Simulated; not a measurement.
**Molecular dynamics of CH5BNO, charge +1**

input.yaml

```yaml
crystal:
  periodic: [false, false, false]
  atoms:
    - { symbol: B, position_ang: [-0.065936, 1.049455, -0.960715] }
    - { symbol: "N", position_ang: [0.626611, -0.225491, -0.632117] }
    - { symbol: C, position_ang: [0.448106, -1.017231, 0.406359] }
    - { symbol: O, position_ang: [-0.539928, -0.666106, 1.40665] }
    - { symbol: H, position_ang: [0.256423, 1.589964, -1.958776] }
    - { symbol: H, position_ang: [-0.893776, 1.4453, -0.207976] }
    - { symbol: H, position_ang: [1.345377, -0.570469, -1.273702] }
    - { symbol: H, position_ang: [0.02669, -1.660865, 1.62689] }
    - { symbol: H, position_ang: [-1.203557, 0.055436, 1.593396] }
total_charge: 1
basis:
  gaussian: { orbitals: "6-31G" }
hamiltonian:
  xc: r2scan
md:
  timestep: 0.5
  n_steps: 200
  ensemble: nve
  temperature: 300.0
  initial_velocities: maxwell_boltzmann
  seed: 6857
```

Command:

```bash
$ dft run input.yaml --threads 1 --pin off --max-ram 2048MiB --backend cpu --events-out ev --progress --plain --runs-dir out
```

It starts at the highest image of a converged band. Of that band: Neighbouring images differ by up to 1.4 eV, so the band resolves the path poorly. A vibrational analysis at the climbing image gives one clearly imaginary mode, 1778i cm⁻¹: a first-order saddle point.

Output, in part (one step line in 7, the closing report, with atoms numbered from 0; the dipole of an ion depends on the origin):

```
md step     0: t =     0.00 fs  T =   300.0 K  F+E_penalty+E_count = -5315.69032703 eV  E_kin = 0.271446 eV  conserved = -5315.41888103 eV  (23 SCF iters)
md step     7: t =     3.50 fs  T =   247.5 K  F+E_penalty+E_count = -5315.64131761 eV  E_kin = 0.223916 eV  conserved = -5315.41740209 eV  (24 SCF iters)
md step    14: t =     7.00 fs  T =  1047.9 K  F+E_penalty+E_count = -5316.36268199 eV  E_kin = 0.948131 eV  conserved = -5315.41455069 eV  (25 SCF iters)
md step    21: t =    10.50 fs  T =  3982.6 K  F+E_penalty+E_count = -5319.03258995 eV  E_kin = 3.603514 eV  conserved = -5315.42907634 eV  (28 SCF iters)
md step    28: t =    14.00 fs  T =  2801.5 K  F+E_penalty+E_count = -5317.95584119 eV  E_kin = 2.534893 eV  conserved = -5315.42094825 eV  (29 SCF iters)
md step    35: t =    17.50 fs  T =   980.4 K  F+E_penalty+E_count = -5316.30378487 eV  E_kin = 0.887101 eV  conserved = -5315.41668351 eV  (25 SCF iters)
md step    42: t =    21.00 fs  T =  2112.9 K  F+E_penalty+E_count = -5317.34368618 eV  E_kin = 1.911756 eV  conserved = -5315.43193063 eV  (28 SCF iters)
md step    49: t =    24.50 fs  T =  3515.7 K  F+E_penalty+E_count = -5318.62058433 eV  E_kin = 3.181061 eV  conserved = -5315.43952358 eV  (29 SCF iters)
md step    56: t =    28.00 fs  T =  1479.0 K  F+E_penalty+E_count = -5316.75497976 eV  E_kin = 1.338255 eV  conserved = -5315.41672432 eV  (30 SCF iters)
md step    63: t =    31.50 fs  T =  1969.1 K  F+E_penalty+E_count = -5317.20086929 eV  E_kin = 1.781697 eV  conserved = -5315.41917185 eV  (29 SCF iters)
md step    70: t =    35.00 fs  T =  2293.8 K  F+E_penalty+E_count = -5317.52674699 eV  E_kin = 2.075497 eV  conserved = -5315.45124950 eV  (28 SCF iters)
md step    77: t =    38.50 fs  T =  3227.9 K  F+E_penalty+E_count = -5318.35561188 eV  E_kin = 2.920677 eV  conserved = -5315.43493511 eV  (27 SCF iters)
md step    84: t =    42.00 fs  T =  1412.7 K  F+E_penalty+E_count = -5316.69625629 eV  E_kin = 1.278244 eV  conserved = -5315.41801258 eV  (29 SCF iters)
md step    91: t =    45.50 fs  T =  1628.0 K  F+E_penalty+E_count = -5316.88927991 eV  E_kin = 1.473087 eV  conserved = -5315.41619293 eV  (28 SCF iters)
md step    98: t =    49.00 fs  T =  2176.0 K  F+E_penalty+E_count = -5317.41780870 eV  E_kin = 1.968851 eV  conserved = -5315.44895749 eV  (28 SCF iters)
md step   105: t =    52.50 fs  T =  3691.7 K  F+E_penalty+E_count = -5318.77096884 eV  E_kin = 3.340354 eV  conserved = -5315.43061481 eV  (28 SCF iters)
md step   112: t =    56.00 fs  T =  1077.2 K  F+E_penalty+E_count = -5316.39048308 eV  E_kin = 0.974680 eV  conserved = -5315.41580291 eV  (28 SCF iters)
md step   119: t =    59.50 fs  T =  2279.3 K  F+E_penalty+E_count = -5317.48383577 eV  E_kin = 2.062331 eV  conserved = -5315.42150459 eV  (28 SCF iters)
md step   126: t =    63.00 fs  T =  1965.2 K  F+E_penalty+E_count = -5317.18127214 eV  E_kin = 1.778126 eV  conserved = -5315.40314653 eV  (28 SCF iters)
md step   133: t =    66.50 fs  T =  2593.3 K  F+E_penalty+E_count = -5317.76639007 eV  E_kin = 2.346470 eV  conserved = -5315.41992015 eV  (28 SCF iters)
md step   140: t =    70.00 fs  T =  1343.1 K  F+E_penalty+E_count = -5316.63070210 eV  E_kin = 1.215309 eV  conserved = -5315.41539323 eV  (30 SCF iters)
md step   147: t =    73.50 fs  T =  2955.3 K  F+E_penalty+E_count = -5318.11511520 eV  E_kin = 2.674011 eV  conserved = -5315.44110462 eV  (27 SCF iters)
md step   154: t =    77.00 fs  T =  1514.5 K  F+E_penalty+E_count = -5316.80521540 eV  E_kin = 1.370355 eV  conserved = -5315.43486067 eV  (27 SCF iters)
md step   161: t =    80.50 fs  T =  1801.3 K  F+E_penalty+E_count = -5317.04776812 eV  E_kin = 1.629831 eV  conserved = -5315.41793761 eV  (25 SCF iters)
md step   168: t =    84.00 fs  T =  3820.7 K  F+E_penalty+E_count = -5318.88357469 eV  E_kin = 3.457075 eV  conserved = -5315.42649923 eV  (27 SCF iters)
md step   175: t =    87.50 fs  T =  2028.8 K  F+E_penalty+E_count = -5317.25384184 eV  E_kin = 1.835677 eV  conserved = -5315.41816437 eV  (28 SCF iters)
md step   182: t =    91.00 fs  T =   612.2 K  F+E_penalty+E_count = -5315.97146132 eV  E_kin = 0.553944 eV  conserved = -5315.41751754 eV  (29 SCF iters)
md step   189: t =    94.50 fs  T =  2575.9 K  F+E_penalty+E_count = -5317.75263106 eV  E_kin = 2.330745 eV  conserved = -5315.42188651 eV  (28 SCF iters)
md step   196: t =    98.00 fs  T =  3985.1 K  F+E_penalty+E_count = -5319.03347959 eV  E_kin = 3.605768 eV  conserved = -5315.42771148 eV  (28 SCF iters)
md step   200: t =   100.00 fs  T =  2783.7 K  F+E_penalty+E_count = -5317.94243826 eV  E_kin = 2.518751 eV  conserved = -5315.42368765 eV  (25 SCF iters)
Total energy: -5317.94244415 eV, -195.4307801918 hartree
Atom 0 at    -0.051261     1.067549    -1.001808 Å, force     1.606309    -0.921763    -0.526514 eV/Å
Atom 1 at     0.634298    -0.262122    -0.612083 Å, force    -2.868304     2.579098     1.383885 eV/Å
Atom 2 at     0.311613    -0.986349     0.582376 Å, force     6.896880    -0.046094    -9.222746 eV/Å
Atom 3 at    -0.539054    -0.670348     1.374847 Å, force    -3.275947     0.159251     4.432874 eV/Å
Atom 4 at     0.405920     1.557715    -2.029041 Å, force    -0.592328    -0.315300     0.804419 eV/Å
Atom 5 at    -0.853824     1.570336    -0.282605 Å, force    -0.078276    -0.165726    -0.015816 eV/Å
Atom 6 at     1.367143    -0.536888    -1.283255 Å, force    -0.238370    -0.645271     0.874918 eV/Å
Atom 7 at     1.117980    -1.797190     0.343985 Å, force    -2.152616    -0.260613     3.085831 eV/Å
Atom 8 at    -1.157714     0.079719     1.600462 Å, force     0.702652    -0.383582    -0.816851 eV/Å
Dipole moment:     0.057759    -0.044724     0.044494 e Å
```

All steps were run. The conserved energy wandered by up to 5.3 meV per atom (net -0.5 meV per atom), which is poor conservation. The kinetic energy rose, since the run started high on the potential surface and went downhill. A run of 0.1 ps of so small a system gives no equilibrium averages. The orbitals stay closed-shell, which can raise the energy where a bond breaks towards radicals; this wasn't checked here. Limits of this set-up: no polarisation functions.

Between its relaxed ends the band would form O4–H8 and break C3–H8. These pairs go: O4–H8 1.17 → 2.25 Å, C3–H8 1.44 → 1.17 Å. In the last frame they stand as before the step (other bonds may differ from the relaxed reactants and products). These pairs come and go: their bonding changes 14 times, last at 84 of 100 fs, so the outcome isn't settled. It ends as one piece, CH5BNO (total charge +1). Pairs count as bonded within 1.25 times the sum of covalent radii (0.12 Å more for H–H).

Last frame:

```xyz
9
Properties=species:S:1:pos:R:3
B -0.051 1.067 -1.002
N 0.634 -0.262 -0.612
C 0.312 -0.986 0.582
O -0.539 -0.670 1.375
H 0.406 1.558 -2.029
H -0.854 1.570 -0.283
H 1.367 -0.537 -1.283
H 1.118 -1.797 0.344
H -1.158 0.080 1.601
```

The run took 3.5 min on 1 thread of AMD EPYC 9R45 96-Core Processor (Zen 5), on a shared host, peak memory 0.13 GiB.
